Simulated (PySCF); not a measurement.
PySCF job for C₄H₄N₂, SMILES c1cnccn1, PBE/def2-TZVP. The structure is a stationary point at ωB97X-D3(BJ)/def2-SVP.

```python
import numpy as np
from pyscf import gto, scf, dft, lo
from pyscf.data import radii
from pyscf.prop.polarizability import rks as pol

mol = gto.M(
    atom='''
    C     0.00000000    1.13163916   -0.69909535
    C     0.00000000    1.13163913    0.69909538
    N     0.00000000   -0.00000001    1.40240524
    C     0.00000000   -1.13163916    0.69909535
    C     0.00000000   -1.13163913   -0.69909538
    N     0.00000000    0.00000001   -1.40240524
    H     0.00000000    2.07433615   -1.25873922
    H     0.00000000    2.07433611    1.25873926
    H     0.00000000   -2.07433615    1.25873922
    H     0.00000000   -2.07433611   -1.25873926
    ''',
    basis='def2-TZVP',
    charge=0,
    spin=0,
    symmetry=True,
    max_memory=1600,
    verbose=4,
)
mf = dft.RKS(mol, xc='pbe').density_fit(auxbasis='def2-universal-jkfit')
mf.grids.level = 3
mf.conv_tol = 1e-10
mf.max_cycle = 100
mf.kernel()
mf.analyze()

# [left out here: the lines that compute and print the populations, bond orders and multipoles]
```

It prints:

```
[...]
MO #162 (Ag #32), energy= 3.63618792339219 occ= 0
MO #163 (Au #11), energy= 3.68040253701196 occ= 0
MO #164 (B2u #27), energy= 3.69775963351582 occ= 0
MO #165 (B1u #30), energy= 3.76115479866066 occ= 0
MO #166 (B3g #25), energy= 3.81597563962653 occ= 0
MO #167 (Ag #33), energy= 3.8774413333065 occ= 0
MO #168 (B1u #31), energy= 3.89025623497971 occ= 0
MO #169 (B3g #26), energy= 3.96429436789513 occ= 0
MO #170 (B2g #15), energy= 3.99416338376231 occ= 0
MO #171 (B2u #28), energy= 4.02136436178288 occ= 0
MO #172 (B2u #29), energy= 4.06505343119863 occ= 0
MO #173 (B1u #32), energy= 4.10136277057865 occ= 0
MO #174 (Au #12), energy= 4.12019293032265 occ= 0
MO #175 (B3u #16), energy= 4.19623023680851 occ= 0
MO #176 (B3g #27), energy= 4.27530779581859 occ= 0
MO #177 (B1u #33), energy= 4.29659071286984 occ= 0
MO #178 (Ag #34), energy= 4.3250671384914 occ= 0
MO #179 (Ag #35), energy= 4.46438669260651 occ= 0
MO #180 (B2g #16), energy= 4.48431727759319 occ= 0
MO #181 (B1u #34), energy= 4.5489075737067 occ= 0
MO #182 (B3g #28), energy= 4.58070511705281 occ= 0
MO #183 (B1g #13), energy= 4.62650197304977 occ= 0
MO #184 (B3u #17), energy= 4.65666127331893 occ= 0
MO #185 (B3g #29), energy= 4.73855322801545 occ= 0
MO #186 (Au #13), energy= 4.77936678739719 occ= 0
MO #187 (B2g #17), energy= 4.89208895745212 occ= 0
MO #188 (Ag #36), energy= 4.91843967927658 occ= 0
MO #189 (B3u #18), energy= 4.94781548595437 occ= 0
MO #190 (B1u #35), energy= 5.00507549228163 occ= 0
MO #191 (B1g #14), energy= 5.02104291422042 occ= 0
MO #192 (B2u #30), energy= 5.0462480587151 occ= 0
MO #193 (B3g #30), energy= 5.20077742268107 occ= 0
MO #194 (B2g #18), energy= 5.20853702530507 occ= 0
MO #195 (Ag #37), energy= 5.26054506303251 occ= 0
MO #196 (B1u #36), energy= 5.27652197969518 occ= 0
MO #197 (Au #14), energy= 5.28277737147141 occ= 0
MO #198 (B2u #31), energy= 5.33505855403978 occ= 0
MO #199 (Ag #38), energy= 5.48262273822662 occ= 0
MO #200 (B1u #37), energy= 5.58890091374552 occ= 0
MO #201 (B3g #31), energy= 5.59767184702383 occ= 0
MO #202 (B2u #32), energy= 5.63725689884983 occ= 0
MO #203 (B1u #38), energy= 5.71107946415729 occ= 0
MO #204 (B3g #32), energy= 6.00964413516494 occ= 0
MO #205 (Ag #39), energy= 22.0933802300926 occ= 0
MO #206 (B2u #33), energy= 22.2784108620115 occ= 0
MO #207 (B3g #33), energy= 22.496099336606 occ= 0
MO #208 (B1u #39), energy= 22.5748491313919 occ= 0
MO #209 (Ag #40), energy= 31.8429977312478 occ= 0
MO #210 (B1u #40), energy= 32.1296892474532 occ= 0
 ** Mulliken pop on meta-lowdin orthogonal AOs  **
 ** Mulliken pop  **
pop of  0 C 1s            1.99985
pop of  0 C 2s            0.98594
pop of  0 C 3s            0.00547
pop of  0 C 4s            0.00093
pop of  0 C 5s            0.00014
pop of  0 C 2px           0.95672
pop of  0 C 2py           1.02040
pop of  0 C 2pz           1.02206
pop of  0 C 3px           0.00119
pop of  0 C 3py           0.00631
pop of  0 C 3pz           0.00967
pop of  0 C 4px           0.00008
pop of  0 C 4py           0.00143
pop of  0 C 4pz           0.00075
pop of  0 C 3dxy          0.00127
pop of  0 C 3dyz          0.00144
pop of  0 C 3dz^2         0.00265
pop of  0 C 3dxz          0.00044
pop of  0 C 3dx2-y2       0.00246
pop of  0 C 4dxy          0.00007
pop of  0 C 4dyz          0.00079
pop of  0 C 4dz^2         0.00030
pop of  0 C 4dxz          0.00007
pop of  0 C 4dx2-y2       0.00009
pop of  0 C 4f-3          0.00063
pop of  0 C 4f-2          0.00004
pop of  0 C 4f-1          0.00020
pop of  0 C 4f+0          0.00083
pop of  0 C 4f+1          0.00012
pop of  0 C 4f+2          0.00072
pop of  0 C 4f+3          0.00025
pop of  1 C 1s            1.99985
pop of  1 C 2s            0.98594
pop of  1 C 3s            0.00547
pop of  1 C 4s            0.00093
pop of  1 C 5s            0.00014
pop of  1 C 2px           0.95672
pop of  1 C 2py           1.02040
pop of  1 C 2pz           1.02206
pop of  1 C 3px           0.00119
pop of  1 C 3py           0.00631
pop of  1 C 3pz           0.00967
pop of  1 C 4px           0.00008
pop of  1 C 4py           0.00143
pop of  1 C 4pz           0.00075
pop of  1 C 3dxy          0.00127
pop of  1 C 3dyz          0.00144
pop of  1 C 3dz^2         0.00265
pop of  1 C 3dxz          0.00044
pop of  1 C 3dx2-y2       0.00246
pop of  1 C 4dxy          0.00007
pop of  1 C 4dyz          0.00079
pop of  1 C 4dz^2         0.00030
pop of  1 C 4dxz          0.00007
pop of  1 C 4dx2-y2       0.00009
pop of  1 C 4f-3          0.00063
pop of  1 C 4f-2          0.00004
pop of  1 C 4f-1          0.00020
pop of  1 C 4f+0          0.00083
pop of  1 C 4f+1          0.00012
pop of  1 C 4f+2          0.00072
pop of  1 C 4f+3          0.00025
pop of  2 N 1s            1.99989
pop of  2 N 2s            1.38927
pop of  2 N 3s            0.01025
pop of  2 N 4s            0.00046
pop of  2 N 5s            0.00003
pop of  2 N 2px           1.07554
pop of  2 N 2py           1.10384
pop of  2 N 2pz           1.59936
pop of  2 N 3px           0.00055
pop of  2 N 3py           0.00598
pop of  2 N 3pz           0.00944
pop of  2 N 4px           0.00003
pop of  2 N 4py           0.00026
pop of  2 N 4pz           0.00060
pop of  2 N 3dxy          0.00033
pop of  2 N 3dyz          0.00407
pop of  2 N 3dz^2         0.00250
pop of  2 N 3dxz          0.00249
pop of  2 N 3dx2-y2       0.00237
pop of  2 N 4dxy          0.00006
pop of  2 N 4dyz          0.00020
pop of  2 N 4dz^2         0.00014
pop of  2 N 4dxz          0.00005
pop of  2 N 4dx2-y2       0.00033
pop of  2 N 4f-3          0.00028
pop of  2 N 4f-2          0.00000
pop of  2 N 4f-1          0.00006
pop of  2 N 4f+0          0.00021
pop of  2 N 4f+1          0.00001
pop of  2 N 4f+2          0.00083
pop of  2 N 4f+3          0.00016
pop of  3 C 1s            1.99985
pop of  3 C 2s            0.98594
pop of  3 C 3s            0.00547
pop of  3 C 4s            0.00093
pop of  3 C 5s            0.00014
pop of  3 C 2px           0.95672
pop of  3 C 2py           1.02040
pop of  3 C 2pz           1.02206
pop of  3 C 3px           0.00119
pop of  3 C 3py           0.00631
pop of  3 C 3pz           0.00967
pop of  3 C 4px           0.00008
pop of  3 C 4py           0.00143
pop of  3 C 4pz           0.00075
pop of  3 C 3dxy          0.00127
pop of  3 C 3dyz          0.00144
pop of  3 C 3dz^2         0.00265
pop of  3 C 3dxz          0.00044
pop of  3 C 3dx2-y2       0.00246
pop of  3 C 4dxy          0.00007
pop of  3 C 4dyz          0.00079
pop of  3 C 4dz^2         0.00030
pop of  3 C 4dxz          0.00007
pop of  3 C 4dx2-y2       0.00009
pop of  3 C 4f-3          0.00063
pop of  3 C 4f-2          0.00004
pop of  3 C 4f-1          0.00020
pop of  3 C 4f+0          0.00083
pop of  3 C 4f+1          0.00012
pop of  3 C 4f+2          0.00072
pop of  3 C 4f+3          0.00025
pop of  4 C 1s            1.99985
pop of  4 C 2s            0.98594
pop of  4 C 3s            0.00547
pop of  4 C 4s            0.00093
pop of  4 C 5s            0.00014
pop of  4 C 2px           0.95672
pop of  4 C 2py           1.02040
pop of  4 C 2pz           1.02206
pop of  4 C 3px           0.00119
pop of  4 C 3py           0.00631
pop of  4 C 3pz           0.00967
pop of  4 C 4px           0.00008
pop of  4 C 4py           0.00143
pop of  4 C 4pz           0.00075
pop of  4 C 3dxy          0.00127
pop of  4 C 3dyz          0.00144
pop of  4 C 3dz^2         0.00265
pop of  4 C 3dxz          0.00044
pop of  4 C 3dx2-y2       0.00246
pop of  4 C 4dxy          0.00007
pop of  4 C 4dyz          0.00079
pop of  4 C 4dz^2         0.00030
pop of  4 C 4dxz          0.00007
pop of  4 C 4dx2-y2       0.00009
pop of  4 C 4f-3          0.00063
pop of  4 C 4f-2          0.00004
pop of  4 C 4f-1          0.00020
pop of  4 C 4f+0          0.00083
pop of  4 C 4f+1          0.00012
pop of  4 C 4f+2          0.00072
pop of  4 C 4f+3          0.00025
pop of  5 N 1s            1.99989
pop of  5 N 2s            1.38927
pop of  5 N 3s            0.01025
pop of  5 N 4s            0.00046
pop of  5 N 5s            0.00003
pop of  5 N 2px           1.07554
pop of  5 N 2py           1.10384
pop of  5 N 2pz           1.59936
pop of  5 N 3px           0.00055
pop of  5 N 3py           0.00598
pop of  5 N 3pz           0.00944
pop of  5 N 4px           0.00003
pop of  5 N 4py           0.00026
pop of  5 N 4pz           0.00060
pop of  5 N 3dxy          0.00033
pop of  5 N 3dyz          0.00407
pop of  5 N 3dz^2         0.00250
pop of  5 N 3dxz          0.00249
pop of  5 N 3dx2-y2       0.00237
pop of  5 N 4dxy          0.00006
pop of  5 N 4dyz          0.00020
pop of  5 N 4dz^2         0.00014
pop of  5 N 4dxz          0.00005
pop of  5 N 4dx2-y2       0.00033
pop of  5 N 4f-3          0.00028
pop of  5 N 4f-2          0.00000
pop of  5 N 4f-1          0.00006
pop of  5 N 4f+0          0.00021
pop of  5 N 4f+1          0.00001
pop of  5 N 4f+2          0.00083
pop of  5 N 4f+3          0.00016
pop of  6 H 1s            0.86204
pop of  6 H 2s            0.00566
pop of  6 H 3s            0.00307
pop of  6 H 2px           0.00015
pop of  6 H 2py           0.00055
pop of  6 H 2pz           0.00042
pop of  7 H 1s            0.86204
pop of  7 H 2s            0.00566
pop of  7 H 3s            0.00307
pop of  7 H 2px           0.00015
pop of  7 H 2py           0.00055
pop of  7 H 2pz           0.00042
pop of  8 H 1s            0.86204
pop of  8 H 2s            0.00566
pop of  8 H 3s            0.00307
pop of  8 H 2px           0.00015
pop of  8 H 2py           0.00055
pop of  8 H 2pz           0.00042
pop of  9 H 1s            0.86204
pop of  9 H 2s            0.00566
pop of  9 H 3s            0.00307
pop of  9 H 2px           0.00015
pop of  9 H 2py           0.00055
pop of  9 H 2pz           0.00042
 [note: PySCF takes these on meta-Lowdin orbitals]
 ** Mulliken atomic charges  **
charge of    0C =     -0.02332
charge of    1C =     -0.02332
charge of    2N =     -0.20959
charge of    3C =     -0.02332
charge of    4C =     -0.02332
charge of    5N =     -0.20959
charge of    6H =      0.12812
charge of    7H =      0.12812
charge of    8H =      0.12812
charge of    9H =      0.12812
Dipole moment(X, Y, Z, Debye):  0.00000, -0.00000, -0.00000
Mulliken charges [-0.0426 -0.0426 -0.1528 -0.0426 -0.0426 -0.1528  0.119   0.119   0.119
  0.119 ] spin [0. 0. 0. 0. 0. 0. 0. 0. 0. 0.]
lowdin charges [-0.2193 -0.2193  0.1567 -0.2193 -0.2193  0.1567  0.141   0.141   0.141
  0.141 ] spin [0. 0. 0. 0. 0. 0. 0. 0. 0. 0.]
meta_lowdin charges [-0.0233 -0.0233 -0.2096 -0.0233 -0.0233 -0.2096  0.1281  0.1281  0.1281
  0.1281] spin [0. 0. 0. 0. 0. 0. 0. 0. 0. 0.]
IAO charges [-0.0384 -0.0384 -0.241  -0.0384 -0.0384 -0.241   0.1589  0.1589  0.1589
  0.1589] spin [0. 0. 0. 0. 0. 0. 0. 0. 0. 0.]
bond order C1-C2: Mayer 1.400, Wiberg (Lowdin) 1.600
bond order C1-N3: Mayer 0.016, Wiberg (Lowdin) 0.207
bond order C2-N3: Mayer 1.510, Wiberg (Lowdin) 1.794
bond order C1-C4: Mayer 0.105, Wiberg (Lowdin) 0.150
bond order C2-C4: Mayer 0.032, Wiberg (Lowdin) 0.320
bond order N3-C4: Mayer 1.510, Wiberg (Lowdin) 1.794
bond order C1-C5: Mayer 0.032, Wiberg (Lowdin) 0.320
bond order C2-C5: Mayer 0.105, Wiberg (Lowdin) 0.150
bond order N3-C5: Mayer 0.016, Wiberg (Lowdin) 0.207
bond order C4-C5: Mayer 1.400, Wiberg (Lowdin) 1.600
bond order C1-N6: Mayer 1.510, Wiberg (Lowdin) 1.794
bond order C2-N6: Mayer 0.016, Wiberg (Lowdin) 0.207
bond order C4-N6: Mayer 0.016, Wiberg (Lowdin) 0.207
bond order C5-N6: Mayer 1.510, Wiberg (Lowdin) 1.794
bond order C1-H7: Mayer 0.951, Wiberg (Lowdin) 0.846
bond order C2-H8: Mayer 0.951, Wiberg (Lowdin) 0.846
bond order C4-H9: Mayer 0.951, Wiberg (Lowdin) 0.846
bond order C5-H10: Mayer 0.951, Wiberg (Lowdin) 0.846
dipole / D [-0. -0.  0.] traceless quadrupole (Buckingham) / D A [[-1.7514  0.     -0.    ]
 [ 0.     11.0816 -0.    ]
 [-0.     -0.     -9.3302]]
ESP charges [ 0.1642  0.1642 -0.4373  0.1642  0.1642 -0.4373  0.0545  0.0545  0.0545
  0.0545]
Isotropic polarizability 56.7494822853
Polarizability anisotropy 36.9276557964
```

Self-consistency was reached.
